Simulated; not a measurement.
Reactions of `N[SiH](N)[GeH3]`.

Calculated with an electronic-structure code (gas phase, PBE0-D4/def2-TZVP geometries, no zero-point term in ΔE). CCSD(T)/CBS adds triple-zeta CCSD(T) − MP2 to the extrapolated MP2 energy (def2 sets, frozen cores). This one scheme is used for every species. For Ge outer-core shells are correlated without core-valence functions, which leaves a few kJ/mol of doubt a bond. Scalar relativity is left out up to krypton. Each species was taken in one conformer, which may not be the lowest.

(1) Order these by ΔE at CCSD(T)/CBS, lowest first. (An estimate is asked.)
A. `N[SiH](N)[GeH3]` + `[Cl][AlH][Cl]` → `N[SiH](Cl)[GeH3]` + `[NH2][AlH][Cl]`
B. `N[SiH](N)[GeH3]` → GeH₄ + `N[Si]N`
C. `N[SiH](N)[GeH3]` + CH₃OH → `CO[SiH](N)N` + GeH₄
D. `N[SiH](N)[GeH3]` + `CN(C)[SiH3]` → `C[N](C)[GeH3]` + `N[SiH](N)[SiH3]`
E. `N[SiH](N)[GeH3]` + `OB(O)F` → `N[SiH](N)O` + `O[B](F)[GeH3]`
F. `N[SiH](N)[GeH3]` + `CO[Si](F)(Cl)Cl` → `F[Si](Cl)(Cl)[O][GeH3]` + `C[SiH](N)N`
G. `N[SiH](N)[GeH3]` + `C=C(N)S` → `N[SiH](N)N` + `C=[C](S)[GeH3]`

Largest T1 diagnostic: 0.013, for `O[B](F)[GeH3]`.

Results:

(1) F (-134.8 kJ/mol), C (-109.8 kJ/mol), G (-100.5 kJ/mol), A (+12.2 kJ/mol), E (+26.4 kJ/mol), D (+62.6 kJ/mol), B (+130.2 kJ/mol).

Wall-clock times of runs on species here: PBE0-D4/def2-TZVP vibrational analysis (16 runs), 11 s to 3.4 min each. They ran on 2 to 4 threads of various Arm Neoverse and Intel Xeon processors (where recorded), plus one NVIDIA H100 GPU for one of the runs. Some shared hosts and GPUs; development build.
